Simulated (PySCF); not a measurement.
Computed structure and properties of [Dy(MeCN)]3+

System: [Dy(MeCN)]3+ (singlet in the valence; each metal's 4f electrons, 9 of them, lie in its core potential, out of spins and levels); start: template (C3v). Method: PySCF 2.14.0, RKS PBE0, Dy lcecp-1-SVP with ECP55, N def2-SVP, C def2-SVP, H def2-SVP; non-relativistic Hamiltonian with scalar-relativistic core potentials where named; density fitting; no spin-orbit coupling.

Input of the relaxation:

```python
mol = gto.M(atom='''
Dy     0.00001     0.00000    -0.76726
N     -0.00003    -0.00000     1.74024
C     -0.00005    -0.00000     2.90024
C     -0.00007    -0.00000     4.36024
H     -1.02775     0.00001     4.72353
H      0.51376    -0.89000     4.72355
H      0.51377     0.88999     4.72355''',
    basis={'Dy': 'lcecp-1-SVP', 'N': 'def2-SVP', 'C': 'def2-SVP', 'H': 'def2-SVP'},
    ecp={'Dy': 'lcecp-1-SVP'},
    charge=3, spin=0)
mf = dft.RKS(mol, xc='PBE0')
mf.grids.atom_grid = (50, 194)  # f atoms: unpruned, at least (60, 302)
mf = mf.density_fit()  # fitting sets: Dy AutoAux, N def2-universal-JKFIT, C def2-universal-JKFIT, H def2-universal-JKFIT
mf.conv_tol = 1e-08; mf.max_cycle = 55
mf.kernel(dm0)  # dm0: converged density of the start geometry
# quasi-Newton relaxation in Cartesian coordinates to a largest gradient under 0.00045 Eh/bohr, steps kept in the point group
```

Run from Python with OMP_NUM_THREADS=2; the lines above give its settings. Where DIIS fails, smearing, a level shift and second-order steps follow.
It took 17 s on 2 threads of Arm Neoverse V1, with other jobs on the host, from the converged density of the start.

Course of the relaxation:

| step | energy above end (eV) | largest force component within the symmetry (eV/Å) |
| --- | --- | --- |
| 0 | 0.8592 | 4.948 |
| 1 | 0.3885 | 2.608 |
| 2 | 0.0660 | 2.521 |
| 3 | 0.0119 | 0.588 |
| 4 | 0.0006 | 0.118 |
| 5 | 0.0000 | 0.017 |
| 6 | 0.0000 | 0.003 |

Relaxed geometry (C3v):

```xyz
7

Dy    0.0000    0.0000   -0.4317
N     0.0000    0.0000    1.6918
C    -0.0001    0.0000    2.8811
C    -0.0001    0.0000    4.2792
H    -1.0500    0.0000    4.6612
H     0.5249   -0.9093    4.6612
H     0.5249    0.9093    4.6612
```

```
      contact      Å
Dy1–N2 (MeCN)  2.123
```

On the finer grid (75, 302):

```json
{
 "HOMO": "-24.30 eV",
 "LUMO": "-18.61 eV",
 "Dipole about the centre of mass": "6.25 D",
 "Set of Mulliken populations of Dy1 outside the core potential": "s 2.08, p 6.05, d 0.50, f 0.03",
 "D3(BJ) dispersion energy (not in the energies)": "-0.143 eV"
}
```

| atom | Mulliken (e) | Löwdin (e) | spin (e) |
| --- | --- | --- | --- |
| Dy1 | 2.33 | 2.21 | 0.00 |
| N2 | -0.22 | -0.13 | 0.00 |
| C3 | 0.17 | 0.42 | 0.00 |
| C4 | -0.04 | -0.02 | 0.00 |
| H5 | 0.25 | 0.17 | 0.00 |
| H6 | 0.25 | 0.17 | 0.00 |
| H7 | 0.25 | 0.17 | 0.00 |

The 4f levels lie in the core potential and are missing. Their spin isn't counted.

A rough frequency check found all modes real, so this is a minimum.

Taking off one MeCN (charge 0, singlet; the rest: singlet) in vacuum, both parts rigid, costs 7.71 eV; the small basis without counterpoise inflates it. Parting with an electron moved from the ligand to the metal can be far cheaper, even downhill.

Rigid scan of MeCN along the line from its metal:

distance to N2 (Å), energy (eV) and a bar:
```
     1.82      1.236 ##############################
     1.92      0.474 ###########
     2.02      0.103 ##
     2.12      0.000 
     2.22      0.078 ##
     2.32      0.273 #######
     2.52      0.849 #####################
```

One start shape was tried, so this needn't be the lowest isomer.

An lcecp potential fixes the number of 4f electrons, so in runs with it no electron can move into or out of that shell.
